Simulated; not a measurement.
Consider the ligand exchange at the Si–C bond: `C[SiH2]CSS` + `[NH2][ZnH]` → `C[SiH2][NH][ZnH]` + `CSS`.

Computed with an electronic-structure code on PBE0-D4/def2-TZVP structures; ΔE is electronic, products minus reactants. CCSD(T)/CBS adds triple-zeta CCSD(T) − MP2 to the extrapolated MP2 energy (def2 sets, frozen cores). Scalar relativity is left out up to krypton. One conformer a species, not always the lowest.

`C[SiH2]CSS`:

```xyz
13

C     1.073   -1.096   -1.099
Si   -0.131   -0.909    0.316
C     0.173    0.716    1.219
S    -0.045    2.177    0.160
S    -2.063    2.336   -0.049
H     0.872   -2.011   -1.662
H     2.102   -1.143   -0.735
H     0.993   -0.249   -1.784
H     0.026   -2.026    1.290
H    -1.531   -0.933   -0.186
H    -0.440    0.829    2.116
H     1.221    0.770    1.535
H    -2.249    1.540   -1.121
```

`[NH2][ZnH]`:

Cartesian coordinates in Å:
```
N 0.326 -0.762 -0.104
Zn -0.574 0.792 0.169
H 1.036 -1.055 0.551
H 0.621 -1.016 -1.035
H -1.409 2.041 0.418
```

`C[SiH2][NH][ZnH]`:

Cartesian coordinates in Å:
```
C -1.219 0.494 0.637
Si -0.503 -0.857 -0.441
N 1.168 -0.547 -0.661
Zn 2.118 0.849 0.026
H -0.740 0.518 1.620
H -2.287 0.327 0.798
H -1.109 1.478 0.172
H -1.251 -0.889 -1.736
H -0.755 -2.179 0.210
H 1.676 -1.209 -1.231
H 2.903 2.016 0.604
```

`CSS`:

Cartesian coordinates in Å:
```
C -0.816 -0.122 0.510
S -0.114 0.954 -0.754
S 1.455 -0.135 -1.462
H -0.127 -0.249 1.344
H -1.084 -1.090 0.088
H -1.720 0.380 0.864
H 2.405 0.261 -0.591
```

```tsv
species	SCS-MP2/def2-TZVPP energy (Eh)
`C[SiH2]CSS`	-1165.30795
`[NH2][ZnH]`	-1834.69560
`C[SiH2][NH][ZnH]`	-2164.19916
`CSS`	-835.83302
```

Problem. Work out ΔE.

Solution. ΔE = (-2164.19916) + (-835.83302) − (-1165.30795) − (-1834.69560) = -0.02863 Eh = -0.78 eV. CCSD(T)/CBS gives -0.73 eV.

Largest T1 diagnostic among the species: 0.016.

The D4 term adds +0.05 eV with B3LYP and +0.03 eV with PBE0; it sums over pairs of atoms, weighted by their polarisabilities, and B3LYP, whose exchange is more repulsive, gets the larger term. From PBE to PBE0 (25 % exact exchange), in def2-TZVPP and without D4, ΔE moves by −0.05 eV. In def2-TZVPP, CCSD(T) changes the Hartree–Fock value by +0.18 eV (the triples alone add +0.03 eV) and MP2 by +0.19 eV.

B3LYP here is the variant with VWN-RPA as its local correlation; programs differ in this.

Wall-clock times of runs on species here (5 to 13 atoms): PBE0-D4/def2-TZVPP single point (4 runs), 1.3 to 6 s each; PBE0-D4/def2-TZVP relaxation (4 runs), 9 to 80 s each; PBE0-D4/def2-TZVP vibrational analysis (3 runs), 24 s to 2.6 min each; CCSD(T)/def2-TZVPP single point (2 runs), 23 s to 5.9 min each. They ran on 2 to 4 threads of Arm Neoverse V1 or Intel Xeon Platinum 8488C (where recorded). Some hosts were shared with other jobs. The program was a development build.
